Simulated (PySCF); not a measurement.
# Ra²⁺ (radium, charge +2) across methods

[Rn], closed-shell 1S. Computed with PySCF 2.14 in aug-cc-pVTZ-X2C (10s9p7d4f, 100 functions), with the spin-free X2C one-electron Hamiltonian (Gaussian nucleus).

```tsv
method	E (hartree)	mean ε 5d (eV)	mean ε 6s (eV)	mean ε 6p (eV)	Σ⟨r²⟩ (bohr²)	⟨S²⟩
UHF	-24971.21814	-93.369	-55.858	-33.613	58.05	0.000
LDA	-24963.60	-81.496	-47.288	-28.978	57.75	0.000
B3LYP	-24978.37	-83.990	-49.028	-29.942	57.90	0.000
PBE0	-24977.83	-84.712	-49.534	-30.281	57.74	0.000
PBE	-24978.24	-81.337	-46.977	-28.770	57.80	0.000
r2SCAN	-24977.93	-82.631	-47.781	-29.189	57.76	0.000
r2SCAN0	-24977.61	-85.619	-50.093	-30.554	57.74	0.000
```

Spin-orbit coupling, which splits the p, d and f shells strongly at this Z, is absent.
